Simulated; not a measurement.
Computed with an electronic-structure code on PBE0-D4/def2-TZVP structures; ΔE is electronic, products minus reactants. CBS: MP2 limit from def2 TZ/QZ plus the TZ coupled-cluster correction, frozen cores. This one scheme is used for every species. Functionals use def2-TZVPP. B3LYP here is the variant with VWN-RPA as its local correlation; programs differ in this. For Ga outer-core shells are correlated without core-valence functions, which leaves a few kJ/mol of doubt a bond. Scalar relativity is left out up to krypton. Each species was taken in one conformer, which may not be the lowest.

Reaction (substitution at a C–Ga bond): `C[CH2][Ga]1[O][SiH2]1` + `OB(Cl)Cl` → `CCOB(Cl)Cl` + `[O]1[SiH2][GaH]1`

`C[CH2][Ga]1[O][SiH2]1`:

Cartesian coordinates in Å:
```
C 1.211 1.049 1.145
C 1.149 -0.449 0.873
Ga -0.218 -0.914 -0.459
O -1.502 0.464 -0.852
Si -2.030 -0.744 -1.830
H 1.931 1.273 1.939
H 0.241 1.444 1.450
H 1.516 1.608 0.258
H 2.110 -0.844 0.532
H 0.894 -1.010 1.779
H -3.360 -1.346 -1.531
H -1.941 -0.533 -3.302
```

`OB(Cl)Cl`:

Z-matrix (Å, degrees):
```
B
O 1 1.341
Cl 1 1.762 2 121.4
Cl 1 1.745 2 118.8 3 180.0
H 2 0.962 1 113.4 3 0.0
```

`CCOB(Cl)Cl`:

Cartesian coordinates in Å:
```
C 1.428 0.282 0.155
C 0.344 -0.765 0.108
O -0.881 -0.246 0.627
B -1.827 0.346 -0.097
Cl -1.716 0.542 -1.847
Cl -3.249 0.953 0.729
H 2.374 -0.148 -0.182
H 1.561 0.656 1.172
H 1.185 1.123 -0.498
H 0.593 -1.617 0.743
H 0.187 -1.126 -0.911
```

`[O]1[SiH2][GaH]1`:

```xyz
6

O     0.504    0.511   -0.900
Si    0.126   -0.892   -0.128
Ga   -0.436    1.176    0.625
H     1.245   -1.696    0.432
H    -0.832   -1.813   -0.797
H    -0.607    2.714    0.768
```

| level | ΔE (eV) |
| --- | --- |
| r2SCAN-D4 | 0.68 |
| ωB97M-V | 0.64 |
| B2PLYP | 0.68 |
| PBE | 0.70 |
| B3LYP | 0.64 |
| HF/def2-TZVPP | 0.52 |
| MP2/def2-TZVPP | 0.77 |
| MP2/def2-QZVPP | 0.80 |

(1) What does CCSD(T)/CBS give? (An estimate is asked.)

Largest T1 diagnostic among the species: 0.017.

## Answers

(1) Computed: +0.75 eV. The listed levels differ from it by -0.07, -0.11, -0.07, -0.05, -0.11, -0.23, 0.02, 0.05 eV.

In def2-TZVPP, CCSD(T) changes the Hartree–Fock value by +0.17 eV (the triples alone add +0.01 eV) and MP2 changes it by +0.25 eV.

CCSD(T)/CBS has its own doubt, a few kJ/mol and more with outer-core shells, so smaller differences from it don't rank the levels.

Wall times of runs on species here (5 to 12 atoms): PBE0-D4/def2-TZVPP single point (4 runs), 1.8 to 39 s each on 2 to 4 threads; CCSD(T)/def2-QZVPP single point, 6 s on one NVIDIA H100 GPU, with 2 threads; MP2/def2-QZVPP single point (3 runs), 12 to 66 s each on 2 to 4 threads, plus one NVIDIA H100 GPU for one of the runs; CCSD(T)/def2-TZVPP single point (4 runs), 4.5 s to 6.7 min each on 2 to 4 threads, plus one NVIDIA H100 GPU for 2 of the runs. They ran on various AMD EPYC, Arm Neoverse and Intel Xeon processors (where recorded). Some hosts and some GPUs were shared, so the times are rough. The program was a development build.
